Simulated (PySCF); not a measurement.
# Where the electron goes

Compound: C4H4N2O.
Atom-mapped SMILES: `[O:1]=[CH:2][n:3]1[cH:4][cH:5][n:6][cH:7]1` (hydrogens: H8 on C2; H9 on C4; H10 on C5; H11 on C7)

Method: TDDFT PBE0/def2-SVPD, vertical, gas phase, core orbitals frozen in the response in PySCF 2.14.0, density-fitted response routines. One conformer (not necessarily the lowest) at the GFN2-xTB geometry, without solvent, vibrations or thermal averaging. Torsions of this conformer, `[O:1]=[CH:2][n:3]1[cH:4][cH:5][n:6][cH:7]1`: O1–C2–N3–C4 180°.

Frontier orbitals with the atoms that hold most of them (Löwdin shares over 4%, at most four atoms; ? is withheld):

```tsv
orbital	ε (eV)	atoms
LUMO+2	0.68	C4 20%, N3 18%, C5 14%, C2 11%
LUMO+1	0.61	C2 26%, C4 20%, H8 18%, H9 15%
LUMO	-1.76	?
HOMO	-7.48	C4 30%, C5 25%, C7 19%, N3 9%
HOMO-1	-8.26	?
HOMO-2	-8.97	O1 56%, N6 13%, C2 11%, N3 5%
HOMO-3	-8.99	N6 30%, N3 27%, O1 15%, C5 10%
```

(1) Give the leading atoms of the HOMO-1.

(2) Give the leading atoms of the LUMO.

(3) The HOMO–LUMO gap is 5.72 eV. Where does the response calculation put the lowest singlet, and from which orbitals?

(4) One configuration dominates each of S1, S2 and S5. Which, and how do the shares of the two leading atoms of either orbital change from the occupied to the empty one?

## Answers

(1) N6 (bonded to 2 C) 54%; O1 (bonded to C) 13%; C7 (bonded to 2 N and H) 8%; C5 (bonded to C, N and H) 8%. By element: nitrogen 54% or more, carbon 16% or more, oxygen 13%.

(2) C2 (bonded to N, O and H) 28%; O1 (bonded to C) 23%; C7 (bonded to 2 N and H) 11%; N6 (bonded to 2 C) 10%. By element: carbon 39% or more, oxygen 23%, nitrogen 10% or more.

(3) S1 is at 4.75 eV (f = 0.0017), 0.97 eV below the gap, made of HOMO-1→LUMO (72%), HOMO-2→LUMO (26%). Its leading pair isn't HOMO and LUMO; the energies of that pair differ by 6.50 eV. Without the coupling terms of the response equations the lowest excitation would equal the gap.

(4) 
- S1 (4.75 eV, f 0.0017), HOMO-1→LUMO (72%): N6 54% → 10%, O1 13% → 23%, C2 at most 8% → 28%
- S2 (4.77 eV, f 0.028), HOMO→LUMO (98%): C4 30% → at most 10%, C5 25% → at most 10%, C2 at most 10% → 28%, O1 at most 10% → 23%
- S5 (6.93 eV, f 0.012), HOMO→LUMO+1 (96%): C4 30% → 20%, C5 25% → at most 16%, C2 at most 10% → 26%

Löwdin shares depend on the basis, the more so with diffuse functions.

Time: 21 s wall (grids of density and orbitals included); peak memory 0.74 GiB. Hardware: an Arm Neoverse V2 with one thread, shared host with 96 logical CPUs at a one-minute load of 30.
